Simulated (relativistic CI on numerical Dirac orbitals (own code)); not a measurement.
# Sensitivity of the levels of Mt⁵⁷⁺ to α and to the nuclear radius

Computed by Dirac-Coulomb-Breit CI, orbitals from a KLI potential per configuration, derivatives by finite differences, unscaled Slater integrals, QED left out (own radial code, finite nucleus).

CI space (outside the closed core [Kr] 4d10): 4f6, 4f5.5s, 4f4.5s2. Levels of other configurations are missing.

With x = (α/α₀)² − 1 an excitation energy changes as ω = ω₀ + qx; K = 2q/ω₀ is the relative enhancement. Terms are leading LS components, so labels can repeat. The field-shift factor is F = δν/δ⟨r²⟩ for the transition from the lowest level.

Lowest level 4f6 3P_0.

```csv
Level,ω₀ (cm⁻¹),q (cm⁻¹),F (GHz/fm²)
4f6 5D_1,248882,274600,83.5
4f6 3H_6,327715,262800,86.5
4f6 5D_2,332912,289700,92.7
4f6 3F_3,363835,285200,93.6
4f6 3G_4,387419,286900,95.7
4f6 3H_5,390908,283200,95.1
4f6 7F_0,527293,547000,168
4f6 5D_2,537237,526700,164
4f6 5G_6,568874,540000,170
4f6 7F_3,578100,549000,172
4f6 3K_7,598099,531800,170
4f6 7F_1,601021,557700,176
4f6 7F_4,602677,551100,174
4f6 3I_5,608607,542700,173
4f6 3M_10,617128,520100,170
4f6 3I_5,623871,538400,173
4f6 1L_8,630806,529800,172
4f6 3F_2,631633,547400,175
4f6 3F_3,645862,546100,176
4f6 5H_4,648187,545300,176
4f6 5G_2,654005,547000,176
4f6 3M_9,654765,531300,174
4f6 3H_6,660886,541200,176
```

At this charge energies of transitions that change n are usually good to better than 1 %, and those within a shell (Δn = 0) to a few per cent.

(1) Which transition from the lowest level has the largest |K|?

## Answers

(1) 4f6 5D_1 at 248882 cm⁻¹, K = 2.21.
